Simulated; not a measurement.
Pa II, 90 electrons, occupied as [Rn] 5f2 7s2. All-electron calculation, Dirac Kohn-Sham, PBE, spin-unpolarised, spherical densities, finite nucleus; open shells are shared between the two j in proportion to 2j + 1; Fermi nuclear charge, rms radius 5.6995 fm. Program: a radial shooting solver on a logarithmic mesh with Libxc functionals.

Spin-orbit splittings of the eigenvalues, e(l+1/2) - e(l-1/2), with zeta = 2 splitting/(2l+1) and mean radii in bohr:

shell  occ.  splitting (eV)  zeta (eV)  <r> j=l-1/2  <r> j=l+1/2
2p        6            3625       2417      0.04661      0.05669
3p        6           832.7      555.1       0.1406       0.1588
3d       10           170.0      67.99       0.1370       0.1424
4p        6           215.8      143.9       0.3242       0.3605
4d       10           39.83      15.93       0.3579       0.3688
4f       14           10.27      2.933       0.3597       0.3651
5p        6           50.19      33.46       0.7118       0.7910
5d       10           7.402      2.961       0.8916       0.9201
5f        2          0.7204     0.2058        1.534        1.582
6p        6           8.254      5.502        1.689        1.918

The run behind this took 0.26 s of wall time on one thread (processor not recorded).
